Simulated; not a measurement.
**A barrier at the coupled-cluster level**

Start structure (BSiH$_{4}$ClF$_{2}$, singlet), relaxed at PBE0-D4/def2-TZVP:

```xyz
9
angstrom
B -0.7824 -0.7411 0.2585
Si -0.4877 1.2542 0.0148
F -0.7831 -1.5846 -0.7642
F -1.0296 -1.2710 1.4407
H 1.9550 -1.8134 -0.8916
Cl 2.4225 -1.0990 0.0631
H -1.8091 1.9404 0.0335
H 0.3380 1.7849 1.1292
H 0.1766 1.5295 -1.2841
```

The step: BSiH₃F₂ ([F][B]([F])[SiH3]) + HCl → BSiH₂ClF₂ ([F][B]([F])([SiH2])[Cl]) + H₂; bonds formed: B1–Cl6, Si2–H5, H5–H9; bonds broken: Si2–H9, H5–Cl6. Basis: def2-TZVPP and def2-QZVPP; cores frozen in the correlated methods. Extrapolation: Hartree–Fock as exp(−7.88 √X), correlation as X^−2.97. Energies below are by CCSD(T) at an estimated basis limit (MP2 extrapolated from triple and quadruple zeta, plus CCSD(T) − MP2 in triple zeta).

What are the electronic barrier and the energy of the step, from the start structure to the end structure? (Judge from chemistry; the value comes from the calculation.)

Computed: Barrier 128.4 kJ/mol; step energy 118.1 kJ/mol (uphill); reverse barrier, their difference, 10.3 kJ/mol. Barrier and step energy count from the start structure, the reverse barrier from the end structure.

The saddle point: One imaginary mode of 396i cm⁻¹.
```json
{"pair": "B1–Cl6", "start (Å)": "3.23", "saddle (Å)": "1.99", "end (Å)": "1.89"}
{"pair": "Si2–H5", "start (Å)": "4.02", "saddle (Å)": "1.88", "end (Å)": "1.84"}
{"pair": "H5–H9", "start (Å)": "3.81", "saddle (Å)": "0.87", "end (Å)": "0.80"}
{"pair": "Si2–H9", "start (Å)": "1.48", "saddle (Å)": "1.71", "end (Å)": "1.84"}
{"pair": "H5–Cl6", "start (Å)": "1.28", "saddle (Å)": "1.85", "end (Å)": "2.38"}
```

Zero-point energy (harmonic, PBE0-D4): ZPE is 110.1 kJ/mol at the start and 109.5 kJ/mol at the saddle, so the barrier goes from 128.4 to 127.8 kJ/mol.

T1 diagnostic: at most 0.013.

Labels in which every atom is bracketed show which atoms are joined, not bond orders.

For scale, one of the runs: CCSD(T)/def2-TZVPP, 233 basis functions (an equivalent command: `dft run in.yaml --threads 4`). Hardware: 4 CPU threads, shared host. Wall time 2.2 min; peak host memory 4.1 GiB.
